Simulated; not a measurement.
Valence configurations of Bh II (all share [Rn]). Method: Dirac Kohn-Sham, LDA (Slater exchange, Perdew-Wang correlation), spin-unpolarised, spherical densities, point nucleus; open shells fill j = l - 1/2 first; computed with a radial shooting solver on a logarithmic mesh with Libxc functionals. Energies are relative to 5f14 6d4 7s2; eigenvalues in eV.

valence               E (eV)  e(5f5/2)  e(5f7/2)  e(6d3/2)  e(6d5/2)  e(7p1/2)
5f14 6d4 7s2           0.000   -46.443   -42.354   -13.818         -         -
5f14 6d4 7s1.5 7p0.5   2.961   -47.022   -42.932   -14.287         -    -9.378
5f14 6d5 7s1           3.124   -44.983   -40.896   -12.882   -11.146         -
5f14 6d3 7s2 7p1       5.294   -49.640   -45.543   -16.004         -   -10.141
5f14 6d4 7s1 7p1       5.951   -47.591   -43.500   -14.746         -    -9.663
5f14 6d5 7s0.5 7p0.5   5.997   -45.554   -41.466   -13.348   -11.591    -9.003
5f14 6d6               6.528   -43.658   -39.573   -12.034   -10.375         -
5f13.5 6d4.5 7s2      15.770   -49.488   -45.334   -14.537   -12.604         -
5f13.5 6d3.5 7s2 7p1  20.602   -52.502   -48.343   -16.646         -   -10.265
5f12 6d4 7s2 7p2      81.644   -64.561   -60.204   -20.866         -   -11.630

NIST lists [Rn] 5f14 6d4 7s2 as the ground configuration; this level of theory agrees among the configurations tried. The energies are those of spherical spin-averaged densities, not of single terms.

Time and hardware: 10 timed runs behind this took 0.18 to 0.19 s of wall time each (median 0.18 s), on one thread (processor not recorded).
